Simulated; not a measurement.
One change: `F[SiH]1CO1` becomes `F[SiH]1C[Se]1`.

PBE0-D4/def2-TZVP geometries, multiplicity 1.

Scalar relativity is left out up to krypton.

```
                                                                                  property  `F[SiH]1CO1`
                                                       LUMO energy (B3LYP/def2-TZVPP) / eV         -0.24
                                                      HOMO–LUMO gap (PBE0/def2-TZVPP) / eV          8.04
                                                     LUMO energy (ωB97M-V/def2-TZVPP) / eV          1.74
                                                         LUMO energy (PBE/def2-TZVPP) / eV         -0.82
ideal-gas entropy at 298 K and 1 bar (rigid rotor, harmonic PBE0-D4/def2-TZVP) / J/(mol·K)           286
                                                     HOMO energy (ωB97M-V/def2-TZVPP) / eV        -10.28
```

Problem. Give the same properties after the change, and the shifts. (Best estimate.)

Solution. The calculation gave: 
```
                                                                                  property  `F[SiH]1C[Se]1`  shift
                                                       LUMO energy (B3LYP/def2-TZVPP) / eV            -0.87  -0.63
                                                      HOMO–LUMO gap (PBE0/def2-TZVPP) / eV             6.36  -1.68
                                                     LUMO energy (ωB97M-V/def2-TZVPP) / eV             1.33  -0.41
                                                         LUMO energy (PBE/def2-TZVPP) / eV            -1.54  -0.72
ideal-gas entropy at 298 K and 1 bar (rigid rotor, harmonic PBE0-D4/def2-TZVP) / J/(mol·K)              311     25
                                                     HOMO energy (ωB97M-V/def2-TZVPP) / eV            -9.12   1.16
```

With PBE0 the HOMO rises by 1.03 eV and the LUMO falls by 0.65 eV, so the gap narrows by about 1.68 eV. PBE moves the HOMO by 0.80 eV and ωB97M-V by 1.16 eV.

B3LYP here is the variant with VWN-RPA as its local correlation; programs differ in this.

Spin–orbit coupling is left out; it splits and shifts lone-pair levels of the heavy atoms by tenths of an eV.

Positive LUMOs are unbound, so they and the gaps depend on the basis.

Wall times of runs on species here (7 atoms): PBE0-D4/def2-TZVPP single point (2 runs), 1.9 to 4.1 s each; B97M-V/def2-TZVPP single point (2 runs), 7 to 13 s each; wB97M-V/def2-TZVPP single point (2 runs), 7.5 to 16 s each; PBE0-D4/def2-TZVP relaxation (2 runs), 17 to 40 s each; PBE0-D4/def2-TZVP vibrational analysis (2 runs), 62 s to 2.2 min each. They ran on 2 threads of Arm Neoverse V1 or Arm Neoverse V2. The hosts were shared with other jobs. The program was a development build.
